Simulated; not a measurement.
Species: the uranium ion U2+. Configuration: [Rn] 5f3 7p1 (not the ground configuration). All-electron calculation, scalar-relativistic Kohn-Sham, BLYP, spin-unpolarised, spherical densities, finite nucleus; Fermi nuclear charge, rms radius 5.8571 fm. Program: a radial shooting solver on a logarithmic mesh with Libxc functionals.

X-ray form factor f0, the Fourier transform of the density (f0(0) = 90):

sin(theta)/lambda (1/angstrom),f0 (electrons)
0.05,88.719
0.1,85.552
0.15,81.539
0.2,77.202
0.25,72.826
0.3,68.652
0.4,61.364
0.5,55.363
0.6,50.234
0.8,41.816
1,35.382
1.25,29.193
1.5,24.280
2,17.607

The run behind this took 0.14 s of wall time on one thread (processor not recorded).
